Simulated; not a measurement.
Ligand-field states of cis-Ni(mmp)2 (C10H22NiO4) at its r2SCAN-D4/def2-SVP geometry (relaxed as a singlet).

Cartesian coordinates in Å:
```
Ni -0.055 -0.030 0.106
O 0.431 -1.075 1.495
C 1.188 -2.126 0.983
C 0.344 -3.049 0.085
C 1.776 -2.914 2.156
C 2.324 -1.485 0.175
O 1.678 -0.509 -0.686
C 2.520 0.590 -1.017
H -0.533 -3.387 0.656
H -0.026 -2.492 -0.792
H 0.910 -3.929 -0.267
H 0.950 -3.352 2.736
H 2.331 -2.236 2.820
H 2.442 -3.726 1.820
H 2.907 -2.176 -0.462
H 2.998 -0.946 0.864
H 1.931 1.282 -1.634
H 3.398 0.234 -1.583
H 2.855 1.112 -0.104
O -1.641 0.421 0.840
C -1.929 1.726 0.446
C -0.929 2.732 1.044
C -3.354 2.062 0.890
C -1.851 1.741 -1.086
O -0.591 1.096 -1.413
C -0.605 0.444 -2.677
H -0.914 2.604 2.137
H 0.089 2.525 0.672
H -1.187 3.779 0.805
H -3.398 2.029 1.989
H -4.054 1.306 0.502
H -3.671 3.063 0.552
H -1.860 2.742 -1.556
H -2.670 1.124 -1.495
H 0.372 -0.039 -2.811
H -0.774 1.183 -3.480
H -1.398 -0.324 -2.709
```

CASSCF(8,5) on the Ni 3d shell in def2-SVP, averaged with equal weights over 10 triplets and 15 singlets, then SC-NEVPT2; no spin–orbit coupling. The space holds no ligand orbitals and no second d shell, so covalent complexes are described poorly.

Question: Estimate the states' energies above the lowest.

Answer: 
```
     state  CASSCF (eV)  NEVPT2 (eV)
 triplet 1         0.00         0.09
 triplet 2         0.08         0.08
 triplet 3         0.10         0.14
 triplet 4         0.79         0.87
 triplet 5         1.64         2.20
 triplet 6         1.66         2.19
 triplet 7         1.71         2.31
 triplet 8         2.93         3.12
 triplet 9         4.02         4.26
triplet 10         4.07         4.36
 singlet 1         0.74         0.00
 singlet 2         2.15         1.90
 singlet 3         2.21         2.03
 singlet 4         2.21         2.09
 singlet 5         2.46         2.32
 singlet 6         3.68         4.01
 singlet 7         3.74         4.06
 singlet 8         4.14         4.39
 singlet 9         4.16         4.42
singlet 10         4.64         4.91
singlet 11         4.85         5.17
singlet 12         4.99         5.34
singlet 13         5.03         5.42
singlet 14         5.08         5.48
singlet 15         8.75         8.36
```
The lowest NEVPT2 state is a singlet. It took 9.9 min on 2 threads of AMD EPYC 7R13 on a shared host and a share (18 GiB) of an NVIDIA H100 80GB HBM3, peak host memory 3.4 GiB.
